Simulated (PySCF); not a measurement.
Compound: C3H8Al (charge -1).
Atom-mapped SMILES: `[CH2:1]=[CH:2][CH2:3][AlH3-:4]`

A calculation gives these core lines: C 1s: 284.95 (area 1), 285.33 (area 1), 286.20 (area 1) eV; Al 1s: 1559.92 eV.

Computed, not measured: PySCF 2.14.0, delta-SCF UKS SCAN, pcX-2 on the ionised atom, pcseg-1 elsewhere, spin-free X2C. Isolated species at its PBE0-D3(BJ)/def2-SVP geometry (one conformer only).

(1) Assign the C 1s lines to atoms.

Answers

(1) 284.95 eV: C3 (allylic carbon); 285.33 eV: C1 (terminal =CH2 carbon); 286.20 eV: C2 (alkene CH carbon). Lowest listed C 1s: C3, bonded to C, 2 H and Al. Highest, 1.25 eV above it: C2, bonded to C (double bond), C and H. The widest gap between neighbouring values is 0.87 eV, between 285.33 and 286.20 eV. Summing the Pauling electronegativity differences to the bonded atoms, each weighted by its formal bond order, gives -1.64 for the lowest site and -0.35 for the highest; no listed site has a larger sum than the highest.

Bonded neighbours of each site: C1: C (double bond) and 2 H; C2: C (double bond), C and H; C3: C, 2 H and Al; Al4: C and 3 H.

Q: Which effective nuclear charge Zeff reproduces each element's mean 1s value in the hydrogen-like formula E = 13.606 eV × Zeff²?

A: C (Z = 6): mean 285.5 eV, Zeff = 4.58, Z − Zeff = 1.42; Al (Z = 13): mean 1559.9 eV, Zeff = 10.71, Z − Zeff = 2.29. Means run over the listed sites, weighted by atom count.

The unrestricted hole states depart most from a pure doublet (⟨S²⟩ = 0.75; over 0.85 named) for C 1s of C2 (0.88), which makes this value less certain. The species carries charge -1, so core ionisation leaves a neutral species. The basis sets have no added diffuse functions.

The run took 28 s wall on an Arm Neoverse V2 with one thread, on a shared host.

The values belong to the conformer `[CH2:1]=[CH:2][CH2:3][AlH3-:4]`: C1–C2–C3–Al4 -105°.
